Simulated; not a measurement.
Results of a calculation; reference values are marked as such.
All-electron atom: No XLIX in [Ar] 3d10 4s2 4p5.5 4d10 4f8 5s0.5 (fractional occupations, a model configuration). Level of theory: Dirac Kohn-Sham, XLYP, spin-unpolarised, spherical densities, finite nucleus; open shells are shared between the two j in proportion to 2j + 1; Fermi nuclear charge, rms radius 5.9 fm (estimated from 0.836 A^(1/3) + 0.57 fm) (a radial shooting solver on a logarithmic mesh with Libxc functionals).

Spin-orbit splittings of the eigenvalues, e(l+1/2) - e(l-1/2), with zeta = 2 splitting/(2l+1) and mean radii in bohr:

| shell | occ. | splitting (eV) | zeta (eV) | <r> j=l-1/2 | <r> j=l+1/2 |
|---|---|---|---|---|---|
| 2p | 6 | 6494 | 4329 | 0.03802 | 0.04971 |
| 3p | 6 | 1551 | 1034 | 0.1164 | 0.1368 |
| 3d | 10 | 294.3 | 117.7 | 0.1172 | 0.1230 |
| 4p | 5.5 | 464.4 | 309.6 | 0.2572 | 0.2913 |
| 4d | 10 | 85.73 | 34.29 | 0.2808 | 0.2899 |
| 4f | 8 | 26.07 | 7.449 | 0.2645 | 0.2686 |
| 5p | 0 | 177.9 | 118.6 | 0.4755 | 0.5225 |

Cost: the run behind this took 0.07 s (wall time) on one thread (processor not recorded).
